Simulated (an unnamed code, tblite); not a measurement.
Cost and result up the ladder for `CCC(CC(C)C(=O)OC)C(=O)OC` (32 atoms). The state is a singlet with charge 0. Geometry: PBE-D4/def2-SVP.

```xyz
32

C    -0.7359   -0.1879   -2.3226
C    -1.6478   -0.1201   -1.0954
C    -1.0121   -0.6560    0.2157
C     0.3210    0.0113    0.5854
C     0.2639    1.5506    0.7115
C    -0.5984    2.0369    1.8762
C     1.6857    2.0825    0.8340
O     2.1875    2.5690    1.8291
O     2.3584    1.9264   -0.3384
C     3.7280    2.3417   -0.3231
C    -0.8105   -2.1592    0.0843
O     0.2327   -2.7186   -0.2006
O    -1.9788   -2.8240    0.2835
C    -1.9109   -4.2438    0.1061
H    -0.3716   -1.2188   -2.5071
H     0.1585    0.4580   -2.2108
H    -1.2754    0.1477   -3.2306
H    -1.9729    0.9284   -0.9225
H    -2.5800   -0.6944   -1.2783
H    -1.7584   -0.5092    1.0242
H     0.6835   -0.4121    1.5465
H     1.0776   -0.2727   -0.1716
H    -0.1270    1.9593   -0.2454
H    -0.6167    3.1429    1.9276
H    -0.1924    1.6702    2.8401
H    -1.6430    1.6814    1.7777
H     4.1019    2.2050   -1.3533
H     3.8174    3.4028   -0.0142
H     4.3204    1.7261    0.3845
H    -2.9227   -4.6305    0.3228
H    -1.1684   -4.6934    0.7960
H    -1.6135   -4.4996   -0.9314
```

The unnamed code on 6 threads of Intel Xeon on a shared host; xTB runs through tblite. Times are rough, summed over both states, and most runs start from the orbitals of an earlier one. PBE0-D4/def2-SVP serves as the yardstick here, not as an exact answer. The other state is a triplet.

The xTB rows come from tblite.

xTB has no spin-polarisation term.

| level | functions | wall time | vertical triplet (eV) | difference from PBE0-D4/def2-SVP (eV) |
| --- | --- | --- | --- | --- |
| GFN2-xTB | 74 | – | 4.82 | -0.33 |
| GFN1-xTB | 92 | – | 5.35 | 0.20 |
| PBE0-D4/def2-SVP | 286 | 69 s | 5.15 | 0.00 |
| PBE-D4/def2-SVP | 286 | 76 s | 5.10 | -0.05 |
